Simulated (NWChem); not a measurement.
System: C2H9BS; SMILES of its parts B.CSC

```xyz
13

B      0.2875     1.7911     0.0000
H     -0.1580     2.2901    -1.0212
H      1.4950     1.5966     0.0000
H     -0.1580     2.2901     1.0212
C      0.2687    -0.8122    -1.3840
S     -0.5210     0.0239     0.0000
C      0.2687    -0.8122     1.3840
H      1.3595    -0.6958    -1.3143
H     -0.0201    -1.8721    -1.4006
H     -0.0914    -0.3161    -2.2949
H      1.3595    -0.6958     1.3143
H     -0.0914    -0.3161     2.2949
H     -0.0201    -1.8721     1.4006
```
Atoms are numbered in this order, from 1.

Results from NWChem. Pople sets run with spherical d functions. Structure relaxed at the PBE0/def2-SVP level. Level PBE0/6-31G*: single points from the atomic guess with DIIS by default; each run changes one setting, and all converged runs end within 0.3 mHa of each other.

```json
[
 {"setting": "defaults", "SCF iterations": "7"},
 {"setting": "DIIS on 20 Fock matrices", "SCF iterations": "7"},
 {"setting": "occupation smearing of 0.005 Ha", "SCF iterations": "7"},
 {"setting": "no level shifting", "SCF iterations": "7"},
 {"setting": "level shift of 0.5 Ha throughout", "SCF iterations": "11"},
 {"setting": "no DIIS, 40 % damping", "SCF iterations": "14"}
]
```
